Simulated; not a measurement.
Reactions of `O[SiH](F)O[SiH2]F`.

Isolated molecules relaxed with PBE0-D4/def2-TZVP; ΔE leaves out vibrations. CCSD(T)/CBS is the MP2 limit (def2-TZVPP, def2-QZVPP) plus CCSD(T) − MP2 in def2-TZVPP, frozen cores. This one scheme is used for every species. Elements past krypton have def2 core potentials. For Te outer-core shells are correlated without core-valence functions, which leaves a few kJ/mol of doubt a bond. One conformer a species, not always the lowest.

(1) Order these by ΔE at CCSD(T)/CBS, lowest first. (Best estimate.)
A. `O[SiH](F)O[SiH2]F` + H₂Te → `O[SiH](F)[TeH]` + `O[SiH2]F`
B. `O[SiH](F)O[SiH2]F` + `C[SiH2]BS` → `C[SiH2][SiH](O)F` + `F[SiH2]OBS`
C. `O[SiH](F)O[SiH2]F` + `O[SiH](O)S` → `O[SiH](O)S[SiH](O)F` + `O[SiH2]F`
D. `O[SiH](F)O[SiH2]F` + SiH₄ → `F[SiH2][SiH3]` + `O[SiH](O)F`

Largest T1 diagnostic: 0.014, for `C[SiH2]BS`.

Results:

(1) B (+0.27 eV), C (+0.57 eV), A (+0.82 eV), D (+1.43 eV).

Wall times of runs on species here: PBE0-D4/def2-TZVP vibrational analysis (10 runs), 1.5 s to 4.6 min each. They ran on 2 to 4 threads of various AMD EPYC and Arm Neoverse processors (where recorded). Some shared hosts; development build.
